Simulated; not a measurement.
Calculated with an electronic-structure code (gas phase, PBE0-D4/def2-TZVP geometries, no zero-point term in ΔE). CCSD(T)/CBS adds triple-zeta CCSD(T) − MP2 to the extrapolated MP2 energy (def2 sets, frozen cores). This one scheme is used for every species. DFT in def2-TZVPP. For Br outer-core shells are correlated without core-valence functions, which leaves a few kJ/mol of doubt a bond. Scalar relativity is left out up to krypton. One conformer a species, not always the lowest.

`COB(Br)C(C)C` + CH₃OH → `COB(Br)OC` + `CCC`  (ligand exchange at a B–C bond)

| level | ΔE (eV) |
| --- | --- |
| revPBE-D4 | -1.32 |
| PBE | -1.41 |
| LC-ωPBE | -1.45 |
| SCS-MP2/def2-QZVPP | -1.42 |

Problem. What does CCSD(T)/CBS give? (Estimate.)

Solution. Computed: -1.37 eV. The listed levels differ from it by 0.05, -0.04, -0.08, -0.05 eV.

Largest T1 diagnostic among the species: 0.011.

From BLYP to BHLYP (50 % exact exchange), in def2-TZVPP and without D4, ΔE moves by −0.04 eV. In def2-TZVPP, CCSD(T) changes the Hartree–Fock value by +0.26 eV (the triples alone add +0.03 eV) and MP2 changes it by +0.28 eV. The D4 term adds +0.09 eV with B3LYP and +0.06 eV with PBE0; it sums over pairs of atoms, weighted by their polarisabilities, and B3LYP, whose exchange is more repulsive, gets the larger term.

B3LYP here is the variant with VWN-RPA as its local correlation; programs differ in this.

CCSD(T)/CBS has its own doubt, a few kJ/mol and more with outer-core shells, so smaller differences from it don't rank the levels.

Wall-clock times of runs on species here (6 to 17 atoms): PBE0-D4/def2-TZVPP single point (4 runs), 1.2 to 7.5 s each on 2 threads, plus one NVIDIA H100 GPU for 2 of the runs; PBE0-D4/def2-TZVP vibrational analysis (3 runs), 29 s to 2.3 min each on 2 threads, plus one NVIDIA H100 GPU for one of the runs. The processor wasn't recorded. Some GPUs were shared with other jobs. The program was a development build.
